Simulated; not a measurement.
**Worked example: MgCl2 + SiH2(CH3)(SiH2) → MgCl + CH7ClSi2**

Gas-phase species: MgCl2 `[Cl][Mg][Cl]`, singlet; SiH2(CH3)(SiH2), doublet; MgCl, doublet; CH7ClSi2 `C[SiH2][SiH2]Cl`, singlet. A radical takes Cl: the energy is the difference in strength between the Mg–Cl bond broken and the Si–Cl bond made.

Shapes, held fixed at every level: PBE0-D4/def2-TZVP. Flexible molecules stand in one conformer, not always the lowest. Programs: an electronic-structure code. Electronic energies: no zero-point or thermal term.

At CCSD(T)/def2-TZVPP; 1 Eh = 2625.50 kJ/mol:

| species | energy (Eh) |
| --- | --- |
| MgCl2 | -1119.423102 |
| SiH2(CH3)(SiH2) | -620.298020 |
| MgCl | -659.587801 |
| CH7ClSi2 | -1080.127896 |

Problem. Work out ΔE of the reaction at this level.

Solution. 
1. Products less reactants: (-659.587801) + (-1080.127896) − [(-1119.423102) + (-620.298020)] = 0.005425 Eh = +14.2 kJ/mol.

Other levels give +5.2 (MP2/def2-TZVPP) to +20.6 kJ/mol (r2SCAN-D4/def2-TZVPP). No measured value is set beside it here. Open shells run unrestricted. Outer-core shells of Mg are correlated, in sets that cover them unevenly. Sets without diffuse functions underbind ionic bonds of s-block metals.

Cost: 23 timed runs behind this (inputs of 2 to 11 atoms) took 0.55 s to 1.7 min of wall time each (median 3.1 s), on 2 to 4 threads of AMD EPYC 7R13 or Arm Neoverse V1 (where recorded). Some hosts were shared, and the program was a development build.
